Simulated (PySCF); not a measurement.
Species: `C=COC(=O)CC(F)(F)F`. The columns A, B, C and D hold Mulliken, IAO, Hirshfeld and ESP-fitted charges (e) of one PBE0/pcSseg-1 density (PySCF), in a shuffled order. Coordinates in Å (GFN2-xTB); the density's dipole moment is (1.40, -1.41, -1.33) D.

```csv
atom,x,y,z,A,B,C,D
C1,2.855,0.572,-0.817,-0.528,-0.167,-0.341,-0.110
C2,2.037,0.247,0.165,+0.081,+0.041,+0.042,+0.028
O3,0.751,-0.181,-0.106,-0.288,-0.412,-0.300,-0.075
C4,-0.048,-0.504,0.911,+0.802,+0.414,+0.525,+0.215
O5,0.251,-0.488,2.070,-0.524,-0.378,-0.432,-0.240
C6,-1.425,-0.907,0.381,-0.620,-0.238,-0.361,-0.098
C7,-2.249,0.330,0.065,+0.657,+0.764,+0.817,+0.263
F8,-2.409,1.129,1.124,-0.197,-0.259,-0.277,-0.090
F9,-3.479,-0.001,-0.356,-0.203,-0.267,-0.284,-0.096
F10,-1.704,1.076,-0.904,-0.203,-0.260,-0.278,-0.094
H11,2.545,0.516,-1.846,+0.234,+0.134,+0.167,+0.054
H12,3.854,0.902,-0.608,+0.218,+0.138,+0.172,+0.061
H13,2.286,0.285,1.217,+0.151,+0.134,+0.170,+0.053
H14,-1.953,-1.483,1.142,+0.216,+0.178,+0.192,+0.067
H15,-1.318,-1.484,-0.539,+0.203,+0.176,+0.189,+0.062
```

Problem. Which column most likely holds the ESP-fitted charges?

Solution. A. Σ q r misses the density's dipole by 0.04 D (A), 0.85 D (B), 0.96 D (D), 1.06 D (C). Charges fitted to the outside potential are the only set here that is tied to the molecule's multipoles.

Problem. And the Hirshfeld charges?

Solution. D. The mean sizes are 0.107 e (D), 0.264 e (B), 0.303 e (C), 0.342 e (A), and Hirshfeld charges are commonly the smallest of these schemes.

As computed, A = ESP-fitted, B = Mulliken, C = IAO, D = Hirshfeld. Hydrogens on carbon: ESP-fitted +0.15 to +0.23, Mulliken +0.13 to +0.18, IAO +0.17 to +0.19, Hirshfeld +0.05 to +0.07 e.

The ESP scheme is a least-squares fit of atom-centred charges to the potential on four shells outside the van der Waals surface, with the total charge fixed. The Mulliken scheme counts on each atom the diagonal of the density matrix times the overlap matrix over that atom's basis functions.

The structure is a single GFN2-xTB conformer in the gas phase; no vibrational or solvent corrections.

The run behind these numbers computed NMR shieldings as well. On Arm Neoverse V2, one thread, shared host, this took 24 s wall.

The values belong to the conformer `[CH2:1]=[CH:2][O:3][C:4](=[O:5])[CH2:6][C:7]([F:8])([F:9])[F:10]`: C1–C2–O3–C4 180°, C2–O3–C4–O5 -2°, O3–C4–C6–C7 -80°, C4–C6–C7–F8 -58°.
